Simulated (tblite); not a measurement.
Compound: C8H13FN2.
Structure used (GFN2-xTB), in Å, numbered top down from 1:
```xyz
24
C8H13FN2 angstrom
C      1.7701    2.0808   -0.1289
N      2.1579    0.9921    0.3588
C      1.6411   -0.2547   -0.0586
C      2.0589   -1.3754    0.8748
C      0.3709   -0.3743   -0.8243
C     -0.9523   -0.3931   -0.8969
N     -1.8438   -0.2124    0.1234
C     -1.3793    0.2843    1.3936
C     -3.2110    0.1096   -0.1973
C      1.6095   -0.5705   -1.5585
F      1.9767   -1.8270   -1.9726
H      2.2288    2.9876    0.2370
H      0.9969    2.1871   -0.8973
H      3.1434   -1.4589    0.8788
H      1.7282   -1.1636    1.8894
H      1.6295   -2.3178    0.5453
H     -1.4132   -0.6202   -1.8516
H     -2.0956    0.0069    2.1674
H     -1.2668    1.3763    1.3948
H     -0.4173   -0.1623    1.6263
H     -3.3677    1.1912   -0.3046
H     -3.8608   -0.2525    0.6013
H     -3.5003   -0.3776   -1.1265
H      1.9844    0.1641   -2.2663
```

Level: GFN2-xTB in tblite, geometry and Hessian alike; calculated harmonic values, unscaled, isolated species. Against measured fundamentals such values can be off by several per cent, at times by over 20. One conformer, not necessarily the lowest.

Harmonic wavenumbers (cm⁻¹): 43.0, 63.3, 91.1, 100.9, 115.1, 133.1, 145.8, 179.5, 188.3, 202.1, 245.7, 264.5, 328.8, 389.0, 406.3, 438.2, 488.5, 550.0, 614.0, 703.3, 735.0, 836.6, 843.9, 894.0, 952.3, 966.2, 969.2, 978.6, 1052.0, 1067.6, 1088.5, 1098.4, 1121.8, 1124.2, 1158.5, 1194.6, 1225.5, 1246.4, 1278.2, 1338.6, 1399.2, 1410.2, 1417.4, 1419.2, 1442.7, 1469.0, 1473.6, 1479.6, 1484.9, 1490.6, 1501.6, 1722.9, 1824.3, 2875.6, 2891.8, 2900.3, 2985.7, 2990.3, 3002.4, 3023.5, 3024.6, 3030.3, 3035.6, 3049.2, 3068.1, 3072.6.

A = 1517, B = 751.0, C = 637.8 MHz; mass 156.106 u (most abundant isotopes); point group C1, symmetry number 1.

Question: Zero-point energy?

Answer: ½Σν̃ = 42673 cm⁻¹ = 510.48 kJ/mol.

Question: Give the ideal-gas entropy at 500 K and 1 bar in the rigid-rotor, harmonic-oscillator model (classical rotation).

Answer: Translation 182.59, rotation 133.94, vibration 293.04: S = 609.6 J/(mol K).

Question: And Cp and H(500 K) − H(0)?

Answer: Cp = 298.34 J/(mol K), of which vibrations give 265.08 (their classical limit is 66 R = 548.8); H(500 K) − H(0) = 88.80 kJ/mol without the zero-point energy, 72.17 from vibrations.

Question: How do the functions run with temperature in this model?

Answer: 
```tsv
T (K)	S (J/(mol K))	Cp (J/(mol K))	H − H(0) (kJ/mol)	G − H(0) (kJ/mol)	ln q(vib)
100	319.5	106.6	6.77	-25.17	2.65
200	409.6	156.8	20.06	-61.86	6.80
300	482.2	205.1	38.12	-106.53	10.68
800	772.3	393.6	193.82	-424.06	27.80
1000	864.9	435.5	276.95	-587.98	33.88
```

q(vib) and H(0) count from the zero-point level.

Question: Which modes carry the vibrational entropy at 500 K?

Answer: 43.0 cm⁻¹: 25.69; 63.3 cm⁻¹: 22.48; 91.1 cm⁻¹: 19.47; 100.9 cm⁻¹: 18.63; 115.1 cm⁻¹: 17.54; 133.1 cm⁻¹: 16.34 J/(mol K); the other 60 give 172.88 together.

Question: What must be added to the electronic energy to get the Gibbs energy at 500 K and 1 bar?

Answer: ZPE + [H(500 K) − H(0)] − T·S = 510.48 + 88.80 − 304.78 = 294.50 kJ/mol.

Hindered rotation and anharmonicity are outside this model. Other conformers, if any are populated, would add a mixing term that is left out. The structure is chiral; the term R ln 2 for an equal mix with its mirror image is left out.

Time: 0.77 s wall, 1.5 s CPU. Hardware: 2 threads, AMD EPYC 9R45 (x86_64), shared host with 96 logical CPUs at a one-minute load of 41. The figure is for the frequency step alone.
